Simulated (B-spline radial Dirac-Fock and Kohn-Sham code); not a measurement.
# Cross section and asymmetry of the 6d5/2 subshell of Cm

System: neutral curium in the configuration 1s2 2s2 2p6 3s2 3p6 3d10 4s2 4p6 4d10 4f14 5s2 5p6 5d10 5f7 6s2 6p6 6d1 7s2. The computed 6d5/2 threshold is 4.23 eV; without correlation, outer thresholds are uncertain by 1 to 2 eV. With an open shell the threshold is an average over the terms of the final ion.

Input file task.json (cfg lists n, l and occupation; rrms is the nuclear radius in fm):

```json
{"items": [{
  "Z": 96,
  "q": 0,
  "cfg": [[1, 0, 2], [2, 0, 2], [2, 1, 6], [3, 0, 2], [3, 1, 6], [3, 2, 10], [4, 0, 2], [4, 1, 6], [4, 2, 10], [4, 3, 14], [5, 0, 2], [5, 1, 6], [5, 2, 10], [5, 3, 7], [6, 0, 2], [6, 1, 6], [6, 2, 1], [7, 0, 2]],
  "A": 247,
  "rrms": 5.8153,
  "do": ["binding", "quiet", "photo", "scan"],
  "hv": [21.22, 40.81, 60, 80, 100, 150, 200, 300, 400, 600, 800, 1000, 1253.6, 1486.9, 2000, 2984.4, 4000, 5414.7, 6000, 8047.8, 9251.7, 12000, 15000, 17479.3, 22162.9, 30000, 40000, 59318.2, 80000, 100000, 150000, 200000]
}]}
```

Run with: `python xray_run.py task.json out`

Model: a relativistic central-field model (Hartree-Slater potential of the initial state, Latter tail, multipole expansion of the photon field, Dirac-Fock thresholds). Program: a radial atomic solver. Interchannel coupling and autoionising resonances are not included, so magnitudes near threshold are approximate.

**Question.** How do σ and β run from threshold to 400 eV kinetic energy?

**Answer.** The cross section shows no minimum in this range. Its largest value, 6.10 Mb, lies 5 eV above threshold. β ranges from -0.45 (at 255.8 eV) to 2.00.

```csv
kinetic energy (eV),σ (Mb),β
1.5,5.28,0.00
1.9,5.50,-0.04
2.3,5.72,-0.05
2.9,5.91,-0.03
3.7,6.06,0.00
4.6,6.10,0.06
5.7,6.00,0.13
7.2,5.68,0.22
9.0,5.09,0.32
11.2,4.23,0.44
14.0,3.19,0.56
17.5,2.17,0.68
21.9,1.35,0.82
27.4,0.782,0.97
34.2,0.436,1.14
42.8,0.238,1.33
53.5,0.127,1.55
66.9,0.0667,1.76
83.7,0.0337,1.93
104.7,0.0158,2.00
130.9,0.00677,1.76
163.6,0.00308,0.96
204.6,0.00189,-0.02
255.8,0.00157,-0.45
319.9,0.00148,-0.31
400.0,0.00135,0.06
```
